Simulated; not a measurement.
S4+, configuration [He] 2s2 2p5.75 3s2 4f0.25 (fractional occupations, a model configuration). Method: Dirac Kohn-Sham, LDA (Slater exchange, Perdew-Zunger correlation), spin-unpolarised, spherical densities, finite nucleus; open shells fill j = l - 1/2 first; Fermi nuclear charge, rms radius 3.2611 fm; computed with a radial shooting solver on a logarithmic mesh with Libxc functionals.

Normalised radial functions P(r) = r R(r) (large component), r in bohr:

| r | 2p3/2 | 4f5/2 |
|---|---|---|
| 0.008923 | 0.0098 | 0.0000 |
| 0.01321 | 0.0208 | 0.0000 |
| 0.01954 | 0.0433 | 0.0000 |
| 0.02892 | 0.0881 | 0.0000 |
| 0.0428 | 0.1732 | 0.0000 |
| 0.06335 | 0.3244 | 0.0000 |
| 0.09375 | 0.5675 | 0.0001 |
| 0.1387 | 0.9017 | 0.0002 |
| 0.2053 | 1.2543 | 0.0009 |
| 0.3039 | 1.4553 | 0.0032 |
| 0.4497 | 1.3239 | 0.0110 |
| 0.6656 | 0.8694 | 0.0350 |
| 0.985 | 0.3645 | 0.0996 |
| 1.458 | 0.0810 | 0.2394 |
| 2.157 | 0.0071 | 0.4438 |
| 3.218 | 0.0001 | 0.5695 |
| 4.763 | 0.0000 | 0.4218 |
| 7.049 | 0.0000 | 0.1327 |
| 10.43 | 0.0000 | 0.0117 |

2p3/2: eigenvalue -224.82 eV, 0 radial nodes, <r> = 0.437 bohr, 90 % of the charge inside 0.726 bohr. 4f5/2: eigenvalue -17.135 eV, 0 radial nodes, <r> = 3.67 bohr, 90 % of the charge inside 5.38 bohr.

The calculation behind this took 0.05 s of wall time on one thread (processor not recorded).
